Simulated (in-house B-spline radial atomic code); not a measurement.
Whole-atom quantities along the 63-electron series, configuration 1s2 2s2 2p6 3s2 3p6 3d10 4s2 4p6 4d10 4f14 5s2 5p1/2(1). Breit and QED terms are first order and not part of the total energy; the density at the nucleus is averaged over the nuclear charge. Computed with a B-spline radial code for spherical atoms: Dirac-Hartree-Fock, jj configuration that fills j = l - 1/2 first, finite nuclei.

| ion | Z | E/Z² (Eh) | Σ<r²> (bohr²) | n(0)/Z³ (bohr⁻³) | Lamb diamagnetic shielding (ppm) | repulsion over attraction | Breit energy (eV) | self-energy (eV) | vacuum polarisation (eV) |
| --- | --- | --- | --- | --- | --- | --- | --- | --- | --- |
| Ir14+ | 77 | -2.9994 | 12.277 | 3.6371 | 10141.2 | 0.13526 | 526.08 | 444.64 | -83.702 |
| Pt15+ | 78 | -3.0178 | 11.591 | 3.786 | 10341.1 | 0.13384 | 550.37 | 467.71 | -89.334 |
| Au16+ | 79 | -3.0361 | 10.966 | 3.9468 | 10543.2 | 0.13242 | 575.49 | 491.81 | -95.323 |
| Hg17+ | 80 | -3.0544 | 10.396 | 4.1111 | 10747.6 | 0.131 | 601.47 | 516.98 | -101.68 |
| Tl18+ | 81 | -3.0726 | 9.8723 | 4.2898 | 10954.4 | 0.12958 | 628.32 | 543.27 | -108.44 |
| Pb19+ | 82 | -3.0908 | 9.3903 | 4.4735 | 11163.6 | 0.12817 | 656.07 | 570.71 | -115.61 |
| Bi20+ | 83 | -3.1089 | 8.9451 | 4.6695 | 11375.5 | 0.12675 | 684.75 | 599.37 | -123.24 |
| Po21+ | 84 | -3.127 | 8.5325 | 4.8677 | 11590 | 0.12534 | 714.36 | 629.29 | -131.33 |
| At22+ | 85 | -3.145 | 8.1491 | 5.1048 | 11807.6 | 0.12393 | 744.96 | 660.52 | -139.98 |
| Rn23+ | 86 | -3.163 | 7.7921 | 5.2762 | 12027.5 | 0.12254 | 776.52 | 693.09 | -149.02 |
| Fr24+ | 87 | -3.1811 | 7.4588 | 5.5253 | 12251.1 | 0.12114 | 809.13 | 727.12 | -158.76 |
| Ra25+ | 88 | -3.1991 | 7.1471 | 5.7779 | 12477.8 | 0.11975 | 842.8 | 762.66 | -169.11 |
| Ac26+ | 89 | -3.2172 | 6.8548 | 6.0882 | 12708.3 | 0.11836 | 877.57 | 799.81 | -180.22 |
| Th27+ | 90 | -3.2352 | 6.5804 | 6.321 | 12941.5 | 0.11699 | 913.4 | 838.59 | -191.8 |
| Pa28+ | 91 | -3.2534 | 6.3223 | 6.6909 | 13179.6 | 0.11561 | 950.46 | 879.15 | -204.45 |
| U29+ | 92 | -3.2715 | 6.0792 | 6.9227 | 13420 | 0.11426 | 988.58 | 921.52 | -217.47 |
| Np30+ | 93 | -3.2898 | 5.8498 | 7.359 | 13666.4 | 0.11289 | 1028.06 | 965.92 | -231.89 |

(1) With what power of Z does the column «self-energy (eV)» change over this range?

Answers

(1) A fit of the logarithm of its size against log Z from Z = 77 to 93 has slope 4.11. One-loop self-energy scales as Z⁴F(Zα), where F varies slowly.

Timing: 17 timed runs behind this needed 0.75 to 1.4 s of wall time each (median 1 s), on one thread (processor not recorded).
